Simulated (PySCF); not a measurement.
PySCF input for C₅H₈Si, SMILES C#C[C@@H]1C[C@@H]1[SiH3], PBE/def2-TZVP. The structure is a stationary point at ωB97X-D3(BJ)/def2-SVP. The structure was generated by enumeration; whether it is a known compound was not checked.

```python
import numpy as np
from pyscf import gto, scf, dft, lo
from pyscf.data import radii
from pyscf.prop.polarizability import rks as pol

mol = gto.M(
    atom='''
    C     2.13247076    1.43719853    0.34042482
    C     1.54169961    0.38415328    0.41631563
    C     0.80740500   -0.86483259    0.50879157
    C     0.27969371   -1.52852634   -0.73635947
    C    -0.68706537   -0.88158440    0.22218315
    Si   -1.58955840    0.69662783   -0.23994211
    H     2.66069829    2.37180849    0.27142203
    H     1.15292319   -1.52907359    1.30798780
    H     0.31991383   -2.62070793   -0.77683764
    H     0.47574526   -1.02821348   -1.68969804
    H    -1.25522557   -1.57235735    0.85596540
    H    -0.89514401    1.36877643   -1.37407087
    H    -1.67120285    1.62878233    0.92173485
    H    -2.97911258    0.34974440   -0.66544836
    ''',
    basis='def2-TZVP',
    charge=0,
    spin=0,
    max_memory=1600,
    verbose=4,
)
mf = dft.RKS(mol, xc='pbe').density_fit(auxbasis='def2-universal-jkfit')
mf.grids.level = 3
mf.conv_tol = 1e-10
mf.max_cycle = 100
mf.kernel()
mf.analyze()

# [left out here: the lines that compute and print the populations, bond orders and multipoles]
```

Program output:

```
PySCF version 2.14.0

[INPUT] verbose = 4
[INPUT] num. atoms = 14
[INPUT] num. electrons = 52
[INPUT] charge = 0
[INPUT] spin (= nelec alpha-beta = 2S) = 0
[INPUT] symmetry False subgroup None
[INPUT] Mole.unit = angstrom
[INPUT] Symbol           X                Y                Z      unit          X                Y                Z       unit  Magmom
[INPUT]  1 C      2.132470760000   1.437198530000   0.340424820000 AA    4.029785705043   2.715911608328   0.643309675804 Bohr   0.0
[INPUT]  2 C      1.541699610000   0.384153280000   0.416315630000 AA    2.913390029249   0.725944489053   0.786722522076 Bohr   0.0
[INPUT]  3 C      0.807405000000  -0.864832590000   0.508791570000 AA    1.525774321604  -1.634296738698   0.961476721787 Bohr   0.0
[INPUT]  4 C      0.279693710000  -1.528526340000  -0.736359470000 AA    0.528544510664  -2.888496156784  -1.391517727530 Bohr   0.0
[INPUT]  5 C     -0.687065370000  -0.881584400000   0.222183150000 AA   -1.298365378973  -1.665953071689   0.419865302993 Bohr   0.0
[INPUT]  6 Si    -1.589558400000   0.696627830000  -0.239942110000 AA   -3.003830035002   1.316435809450  -0.453424873650 Bohr   0.0
[INPUT]  7 H      2.660698290000   2.371808490000   0.271422030000 AA    5.027991068199   4.482068466018   0.512913300873 Bohr   0.0
[INPUT]  8 H      1.152923190000  -1.529073590000   1.307987800000 AA    2.178709071760  -2.889530309405   2.471738716272 Bohr   0.0
[INPUT]  9 H      0.319913830000  -2.620707930000  -0.776837640000 AA    0.604549522161  -4.952420240176  -1.468010382853 Bohr   0.0
[INPUT] 10 H      0.475745260000  -1.028213480000  -1.689698040000 AA    0.899028246460  -1.943041874786  -3.193066528814 Bohr   0.0
[INPUT] 11 H     -1.255225570000  -1.572357350000   0.855965400000 AA   -2.372032551851  -2.971324761447   1.617540178104 Bohr   0.0
[INPUT] 12 H     -0.895144010000   1.368776430000  -1.374070870000 AA   -1.691577020945   2.586612578460  -2.596617620043 Bohr   0.0
[...]
 ** Mulliken pop on meta-lowdin orthogonal AOs  **
 ** Mulliken pop  **
pop of  0 C 1s            1.99985
pop of  0 C 2s            1.00874
pop of  0 C 3s            0.00566
pop of  0 C 4s            0.00063
pop of  0 C 5s            0.00015
pop of  0 C 2px           1.05332
pop of  0 C 2py           1.11297
pop of  0 C 2pz           1.02777
pop of  0 C 3px           0.00224
pop of  0 C 3py           0.00443
pop of  0 C 3pz           0.00110
pop of  0 C 4px           0.00118
pop of  0 C 4py           0.00148
pop of  0 C 4pz           0.00073
pop of  0 C 3dxy          0.00170
pop of  0 C 3dyz          0.00016
pop of  0 C 3dz^2         0.00077
pop of  0 C 3dxz          0.00006
pop of  0 C 3dx2-y2       0.00075
pop of  0 C 4dxy          0.00014
pop of  0 C 4dyz          0.00024
pop of  0 C 4dz^2         0.00003
pop of  0 C 4dxz          0.00007
pop of  0 C 4dx2-y2       0.00023
pop of  0 C 4f-3          0.00033
pop of  0 C 4f-2          0.00020
pop of  0 C 4f-1          0.00088
pop of  0 C 4f+0          0.00016
pop of  0 C 4f+1          0.00030
pop of  0 C 4f+2          0.00007
pop of  0 C 4f+3          0.00197
pop of  1 C 1s            1.99984
pop of  1 C 2s            0.95900
pop of  1 C 3s            0.00542
pop of  1 C 4s            0.00066
pop of  1 C 5s            0.00019
pop of  1 C 2px           1.01138
pop of  1 C 2py           1.05015
pop of  1 C 2pz           0.99245
pop of  1 C 3px           0.00229
pop of  1 C 3py           0.00402
pop of  1 C 3pz           0.00168
pop of  1 C 4px           0.00060
pop of  1 C 4py           0.00120
pop of  1 C 4pz           0.00039
pop of  1 C 3dxy          0.00157
pop of  1 C 3dyz          0.00053
pop of  1 C 3dz^2         0.00078
pop of  1 C 3dxz          0.00011
pop of  1 C 3dx2-y2       0.00096
pop of  1 C 4dxy          0.00015
pop of  1 C 4dyz          0.00035
pop of  1 C 4dz^2         0.00004
pop of  1 C 4dxz          0.00015
pop of  1 C 4dx2-y2       0.00033
pop of  1 C 4f-3          0.00042
pop of  1 C 4f-2          0.00023
pop of  1 C 4f-1          0.00075
pop of  1 C 4f+0          0.00018
pop of  1 C 4f+1          0.00028
pop of  1 C 4f+2          0.00010
pop of  1 C 4f+3          0.00168
pop of  2 C 1s            1.99985
pop of  2 C 2s            0.94099
pop of  2 C 3s            0.00276
pop of  2 C 4s            0.00107
pop of  2 C 5s            0.00013
pop of  2 C 2px           1.00086
pop of  2 C 2py           1.04957
pop of  2 C 2pz           1.08097
pop of  2 C 3px           0.00311
pop of  2 C 3py           0.00281
pop of  2 C 3pz           0.00257
pop of  2 C 4px           0.00051
pop of  2 C 4py           0.00132
pop of  2 C 4pz           0.00025
pop of  2 C 3dxy          0.00111
pop of  2 C 3dyz          0.00114
pop of  2 C 3dz^2         0.00080
pop of  2 C 3dxz          0.00204
pop of  2 C 3dx2-y2       0.00147
pop of  2 C 4dxy          0.00027
pop of  2 C 4dyz          0.00026
pop of  2 C 4dz^2         0.00022
pop of  2 C 4dxz          0.00012
pop of  2 C 4dx2-y2       0.00017
pop of  2 C 4f-3          0.00020
pop of  2 C 4f-2          0.00050
pop of  2 C 4f-1          0.00060
pop of  2 C 4f+0          0.00015
pop of  2 C 4f+1          0.00023
pop of  2 C 4f+2          0.00016
pop of  2 C 4f+3          0.00048
pop of  3 C 1s            1.99985
pop of  3 C 2s            1.00039
pop of  3 C 3s            0.00247
pop of  3 C 4s            0.00092
pop of  3 C 5s            0.00008
pop of  3 C 2px           1.09019
pop of  3 C 2py           1.09562
pop of  3 C 2pz           1.00721
pop of  3 C 3px           0.00213
pop of  3 C 3py           0.00268
pop of  3 C 3pz           0.00420
pop of  3 C 4px           0.00053
pop of  3 C 4py           0.00032
pop of  3 C 4pz           0.00032
pop of  3 C 3dxy          0.00052
pop of  3 C 3dyz          0.00279
pop of  3 C 3dz^2         0.00133
pop of  3 C 3dxz          0.00087
pop of  3 C 3dx2-y2       0.00123
pop of  3 C 4dxy          0.00009
pop of  3 C 4dyz          0.00024
pop of  3 C 4dz^2         0.00036
pop of  3 C 4dxz          0.00016
pop of  3 C 4dx2-y2       0.00024
pop of  3 C 4f-3          0.00048
pop of  3 C 4f-2          0.00007
pop of  3 C 4f-1          0.00101
pop of  3 C 4f+0          0.00022
pop of  3 C 4f+1          0.00016
pop of  3 C 4f+2          0.00017
pop of  3 C 4f+3          0.00009
pop of  4 C 1s            1.99985
pop of  4 C 2s            1.03603
pop of  4 C 3s            0.00184
pop of  4 C 4s            0.00176
pop of  4 C 5s            0.00018
pop of  4 C 2px           0.97877
pop of  4 C 2py           1.17398
pop of  4 C 2pz           1.11358
pop of  4 C 3px           0.00259
pop of  4 C 3py           0.00181
pop of  4 C 3pz           0.00214
pop of  4 C 4px           0.00048
pop of  4 C 4py           0.00051
pop of  4 C 4pz           0.00036
pop of  4 C 3dxy          0.00079
pop of  4 C 3dyz          0.00100
pop of  4 C 3dz^2         0.00112
pop of  4 C 3dxz          0.00098
pop of  4 C 3dx2-y2       0.00176
pop of  4 C 4dxy          0.00047
pop of  4 C 4dyz          0.00030
pop of  4 C 4dz^2         0.00011
pop of  4 C 4dxz          0.00035
pop of  4 C 4dx2-y2       0.00029
pop of  4 C 4f-3          0.00025
pop of  4 C 4f-2          0.00068
pop of  4 C 4f-1          0.00032
pop of  4 C 4f+0          0.00025
pop of  4 C 4f+1          0.00017
pop of  4 C 4f+2          0.00011
pop of  4 C 4f+3          0.00063
pop of  5 Si 1s           1.99998
pop of  5 Si 2s           1.99955
pop of  5 Si 3s           1.08853
pop of  5 Si 4s           0.00332
pop of  5 Si 5s           0.00026
pop of  5 Si 2px          1.99978
pop of  5 Si 2py          1.99978
pop of  5 Si 2pz          1.99978
pop of  5 Si 3px          0.81928
pop of  5 Si 3py          0.75007
pop of  5 Si 3pz          0.84687
pop of  5 Si 4px          0.00643
pop of  5 Si 4py          0.00778
pop of  5 Si 4pz          0.00759
pop of  5 Si 5px          0.00082
pop of  5 Si 5py          0.00087
pop of  5 Si 5pz          0.00052
pop of  5 Si 6px          0.00009
pop of  5 Si 6py          0.00011
pop of  5 Si 6pz          0.00008
pop of  5 Si 3dxy         0.00440
pop of  5 Si 3dyz         0.00706
pop of  5 Si 3dz^2        0.00397
pop of  5 Si 3dxz         0.00427
pop of  5 Si 3dx2-y2      0.00423
pop of  5 Si 4dxy         0.00103
pop of  5 Si 4dyz         0.00235
pop of  5 Si 4dz^2        0.00082
pop of  5 Si 4dxz         0.00097
pop of  5 Si 4dx2-y2      0.00207
pop of  5 Si 4f-3         0.00024
pop of  5 Si 4f-2         0.00039
pop of  5 Si 4f-1         0.00068
pop of  5 Si 4f+0         0.00006
pop of  5 Si 4f+1         0.00014
pop of  5 Si 4f+2         0.00040
pop of  5 Si 4f+3         0.00035
pop of  6 H 1s            0.81609
pop of  6 H 2s            0.00638
pop of  6 H 3s            0.00391
pop of  6 H 2px           0.00039
pop of  6 H 2py           0.00084
pop of  6 H 2pz           0.00019
pop of  7 H 1s            0.85007
pop of  7 H 2s            0.00470
pop of  7 H 3s            0.00290
pop of  7 H 2px           0.00032
pop of  7 H 2py           0.00034
pop of  7 H 2pz           0.00044
pop of  8 H 1s            0.86303
pop of  8 H 2s            0.00442
pop of  8 H 3s            0.00266
pop of  8 H 2px           0.00022
pop of  8 H 2py           0.00060
pop of  8 H 2pz           0.00017
pop of  9 H 1s            0.86227
pop of  9 H 2s            0.00420
pop of  9 H 3s            0.00277
pop of  9 H 2px           0.00019
pop of  9 H 2py           0.00023
pop of  9 H 2pz           0.00053
pop of  10 H 1s           0.85962
pop of  10 H 2s           0.00412
pop of  10 H 3s           0.00258
pop of  10 H 2px          0.00033
pop of  10 H 2py          0.00032
pop of  10 H 2pz          0.00031
pop of  11 H 1s           1.06886
pop of  11 H 2s           0.00276
pop of  11 H 3s           0.00052
pop of  11 H 2px          0.00084
pop of  11 H 2py          0.00067
pop of  11 H 2pz          0.00179
pop of  12 H 1s           1.07122
pop of  12 H 2s           0.00312
pop of  12 H 3s           0.00058
pop of  12 H 2px          0.00003
pop of  12 H 2py          0.00124
pop of  12 H 2pz          0.00205
pop of  13 H 1s           1.07629
pop of  13 H 2s           0.00293
pop of  13 H 3s           0.00055
pop of  13 H 2px          0.00269
pop of  13 H 2py          0.00024
pop of  13 H 2pz          0.00026
 [note: PySCF takes these on meta-Lowdin orbitals]
 ** Mulliken atomic charges  **
charge of    0C =     -0.22832
charge of    1C =     -0.03787
charge of    2C =     -0.09669
charge of    3C =     -0.21693
charge of    4C =     -0.32346
charge of    5Si =      0.43506
charge of    6H =      0.17220
charge of    7H =      0.14124
charge of    8H =      0.12891
charge of    9H =      0.12981
charge of   10H =      0.13272
charge of   11H =     -0.07544
charge of   12H =     -0.07824
charge of   13H =     -0.08297
Dipole moment(X, Y, Z, Debye): -0.01023, -1.13130,  0.06807
Mulliken charges [-0.1423 -0.0305 -0.1649 -0.2089 -0.1384  0.1313  0.1567  0.1184  0.117
  0.1271  0.1078 -0.0185 -0.0227 -0.0321] spin [0. 0. 0. 0. 0. 0. 0. 0. 0. 0. 0. 0. 0. 0.]
lowdin charges [-0.1038 -0.098  -0.205  -0.1893 -0.3124  0.2658  0.1289  0.165   0.1356
  0.1417  0.153  -0.0223 -0.0278 -0.0312] spin [0. 0. 0. 0. 0. 0. 0. 0. 0. 0. 0. 0. 0. 0.]
meta_lowdin charges [-0.2283 -0.0379 -0.0967 -0.2169 -0.3235  0.4351  0.1722  0.1412  0.1289
  0.1298  0.1327 -0.0754 -0.0782 -0.083 ] spin [0. 0. 0. 0. 0. 0. 0. 0. 0. 0. 0. 0. 0. 0.]
IAO charges [-0.2548 -0.0327 -0.1373 -0.2725 -0.4064  0.5708  0.2004  0.1718  0.1582
  0.1587  0.1623 -0.1031 -0.1059 -0.1096] spin [0. 0. 0. 0. 0. 0. 0. 0. 0. 0. 0. 0. 0. 0.]
bond order C1-C2: Mayer 2.606, Wiberg (Lowdin) 2.919
bond order C1-C3: Mayer -0.034, Wiberg (Lowdin) 0.275
bond order C2-C3: Mayer 1.250, Wiberg (Lowdin) 1.274
bond order C2-C4: Mayer 0.030, Wiberg (Lowdin) 0.151
bond order C3-C4: Mayer 0.920, Wiberg (Lowdin) 1.189
bond order C2-C5: Mayer 0.019, Wiberg (Lowdin) 0.148
bond order C3-C5: Mayer 0.892, Wiberg (Lowdin) 1.143
bond order C4-C5: Mayer 0.972, Wiberg (Lowdin) 1.237
bond order C3-Si6: Mayer 0.027, Wiberg (Lowdin) 0.140
bond order C4-Si6: Mayer 0.055, Wiberg (Lowdin) 0.154
bond order C5-Si6: Mayer 1.005, Wiberg (Lowdin) 1.126
bond order C1-H7: Mayer 1.005, Wiberg (Lowdin) 0.916
bond order C2-H7: Mayer -0.028, Wiberg (Lowdin) 0.126
bond order C3-H8: Mayer 0.961, Wiberg (Lowdin) 0.790
bond order C4-H9: Mayer 0.937, Wiberg (Lowdin) 0.864
bond order C4-H10: Mayer 0.957, Wiberg (Lowdin) 0.861
bond order C5-H11: Mayer 0.923, Wiberg (Lowdin) 0.813
bond order Si6-H12: Mayer 0.939, Wiberg (Lowdin) 0.941
bond order Si6-H13: Mayer 0.946, Wiberg (Lowdin) 0.949
bond order Si6-H14: Mayer 0.947, Wiberg (Lowdin) 0.946
dipole / D [-0.0102 -1.1313  0.0681] traceless quadrupole (Buckingham) / D A [[-4.1271  3.4917 -1.1038]
 [ 3.4917  5.9057 -1.8729]
 [-1.1038 -1.8729 -1.7786]]
ESP charges [-0.4758  0.0772 -0.0826 -0.3311 -0.0996  0.0591  0.3075  0.1423  0.1454
  0.1782  0.132   0.0039 -0.018  -0.0385]
Isotropic polarizability 83.4013333236
Polarizability anisotropy 24.2081683302
```

Self-consistency was reached. Polarizabilities are in bohr³. The printed anisotropy uses only the diagonal elements of the tensor in this orientation; the off-diagonal ones (xy 8.63, xz 2.66, yz 2.40 bohr³) are left out, so the rotationally invariant anisotropy is larger.
